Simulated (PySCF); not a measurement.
This PySCF input asks for the NMR shieldings of `OCP1(=S)CCCCCC1`, C7H15OPS; the geometry comes from PBE0-D3(BJ)/def2-SVP.

```python
import basis_set_exchange as bse
import numpy as np
from pyscf import gto, dft
from pyscf.prop import nmr

atoms = """
O     3.478297    0.974954   -0.964089
C     2.844222    0.059263   -0.135886
P     1.060135   -0.039784   -0.606224
S     0.950174   -0.332857   -2.547690
C     0.350512   -1.387044    0.406888
C    -1.063420   -1.788918   -0.003794
C    -2.177047   -0.850435    0.445769
C    -2.090511    0.600878   -0.029931
C    -1.019153    1.450280    0.669285
C     0.317590    1.551713   -0.057730
H     3.161213    0.785024   -1.866351
H     2.941081    0.388965    0.912129
H     3.253400   -0.969747   -0.211212
H     1.039871   -2.233000    0.250303
H     0.413758   -1.104053    1.472454
H    -1.266438   -2.792307    0.404327
H    -1.078295   -1.892004   -1.102457
H    -3.131632   -1.277073    0.096779
H    -2.234779   -0.854782    1.550040
H    -3.072599    1.066956    0.145348
H    -1.932073    0.626819   -1.122735
H    -0.863876    1.069557    1.693708
H    -1.391374    2.479639    0.795981
H     0.210185    2.124558   -0.991226
H     1.066199    2.079033    0.555208
"""
names = dict.fromkeys(["O", "C", "P", "S", "H"], "pcSseg-1")
basis = {el: gto.basis.parse(bse.get_basis(n, elements=[el], fmt="nwchem")) for el, n in names.items()}
mol = gto.M(atom=atoms, basis=basis, charge=0, verbose=0)
mf = dft.RKS(mol, xc="HYB_GGA_XC_WB97X_D")
mf.grids.level = 2
mf.grids.alignment = dft.numint.BLKSIZE   # the property module wants whole blocks of grid points
mf.conv_tol = 1e-9
mf.kernel()

calc = nmr.RKS(mf)   # GIAO
C = mf.mo_coeff
Co = C[:, mf.mo_occ > 0]
resp = mf.gen_response(singlet=True, hermi=2)
def vind(x):   # induced exchange potential for any number of trial vectors
    d = np.einsum("pi,xij,qj->xpq", C, 2 * x.reshape(-1, C.shape[1], Co.shape[1]), Co, optimize=True)
    return np.einsum("xpq,pi,qj->xij", resp(d - d.transpose(0, 2, 1)), C, Co, optimize=True).ravel()
mo1, _ = nmr.rhf.solve_mo1(calc, with_cphf=vind)
sigma = calc.kernel(mo1)
for i, s in enumerate(sigma):   # ppm
    w = np.linalg.eigvalsh((s + s.T) / 2)
    print("%2d %-2s iso %8.1f  s11 %8.1f  s22 %8.1f  s33 %8.1f" % (i, mol.atom_pure_symbol(i), w.mean(), *w))
```

Question: What are the results?

Answer: 
```
 0 O  iso    325.7  s11    277.2  s22    315.8  s33    384.1
 1 C  iso    117.5  s11     97.7  s22    117.3  s33    137.5
 2 P  iso    266.5  s11    187.6  s22    242.6  s33    369.3
 3 S  iso    742.8  s11    588.0  s22    663.0  s33    977.2
 4 C  iso    155.7  s11    143.8  s22    157.6  s33    165.6
 5 C  iso    162.2  s11    151.9  s22    160.2  s33    174.4
 6 C  iso    150.6  s11    144.2  s22    150.6  s33    156.9
 7 C  iso    157.1  s11    150.4  s22    157.2  s33    163.8
 8 C  iso    157.1  s11    146.3  s22    153.5  s33    171.5
 9 C  iso    145.2  s11    124.0  s22    142.5  s33    169.0
10 H  iso     28.8  s11     16.6  s22     29.4  s33     40.4
11 H  iso     27.8  s11     24.3  s22     28.2  s33     30.9
12 H  iso     28.3  s11     22.7  s22     28.7  s33     33.4
13 H  iso     30.2  s11     24.4  s22     29.5  s33     36.7
14 H  iso     30.0  s11     27.0  s22     28.3  s33     34.6
15 H  iso     29.8  s11     23.5  s22     28.0  s33     37.8
16 H  iso     29.0  s11     23.8  s22     29.9  s33     33.2
17 H  iso     29.6  s11     24.1  s22     27.8  s33     36.9
18 H  iso     30.4  s11     26.1  s22     28.6  s33     36.5
19 H  iso     29.7  s11     23.4  s22     28.4  s33     37.4
20 H  iso     29.7  s11     26.3  s22     30.0  s33     32.9
21 H  iso     30.4  s11     27.5  s22     28.7  s33     35.1
22 H  iso     29.4  s11     23.3  s22     28.0  s33     37.0
23 H  iso     29.4  s11     25.0  s22     30.3  s33     33.0
24 H  iso     29.3  s11     23.8  s22     29.6  s33     34.5
```

These numbers come from an equivalent density-fitted implementation of the same equations, which agrees with the script to about 0.01 ppm for H and up to a few tenths of a ppm for heavy atoms, so last digits may differ.

Question: Turn these shieldings into chemical shifts. δ = σ(ref) − σ, references computed at the same level: H2O for $^{17}$O (333.19 ppm); TMS for $^{13}$C (184.54 ppm) and $^{1}$H (31.38 ppm); $^{31}$P (307.18 ppm) vs H3PO4; $^{33}$S (493.71 ppm) against CS2.

Answer: Averaging equivalent atoms: O 0: 7.5; C 1: 67.1; C 4/9: 34.1; C 6/7: 30.7; C 5/8: 24.9; P 2: 40.7; S 3: -249; H 11/12: 3.35; H 10: 2.61; H 16/22: 2.18; H 14/24: 1.74; H 17/20: 1.70; H 13/23: 1.56; H 18/19: 1.31; H 15/21: 1.28 ppm. Experimental scales use liquid or dissolved standards, which lie at an offset from isolated H2O (liquid H2O: subtract about 36 ppm) and H3PO4.

Size and cost of the density-fitted run: 259 basis functions, 90 s wall time on 1 thread of an Arm Neoverse V1, shared host; peak memory 1.4 GiB.
